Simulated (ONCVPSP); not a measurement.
## terbium: ONCV pseudisation with PBE, scalar-relativistic reference atom.

ONCVPSP 4.0.1 input, shortened (lines: element, Z, core and valence counts, functional; n l f; lmax; l rc ep ncon nbas qcut; lloc lpopt rc5 dvloc0; l nproj debl; icmod fcfact rcfact), PBE, scalar-relativistic:

```
  Tb 65.00    9    4        4      upf
    1    0    2.00
    2    0    2.00
    2    1    6.00
    3    0    2.00
    3    1    6.00
    3    2   10.00
    4    0    2.00
    4    1    6.00
    4    2   10.00
    4    3    9.00
    5    0    2.00
    5    1    6.00
    6    0    2.00
    3
    0    2.10    0.00    4    8    6.80
    1    2.10    0.00    5   10    6.60
    2    2.25    0.44    3    6    5.10
    3    1.05    0.00    3    7   18.60
    4    5    1.00    2.00
    0    3    0.80
    1    3    2.60
    2    3    2.50
    3    2    3.50
    3    1.75    1.70
```

All-electron outer shells of the reference configuration (PBE, scalar-relativistic, ld1.x):

```csv
shell,level (eV),outermost node (bohr),outermost maximum (bohr)
5s,-47.48,0.64,1.18
5p,-24.83,0.69,1.35
6s,-3.70,1.60,3.54
4f,-3.03,–,0.56
```

Problem. Does the generator finish with these settings?

Solution. No. ONCVPSP 4.0.1 stopped with "sratom123: lschfb convergence ERROR n,l,iter= 4 3 4": the all-electron bound-state solver failed for one shell.

The ONCVPSP run behind this lasted 0.07 s of wall time on one thread (processor not recorded).
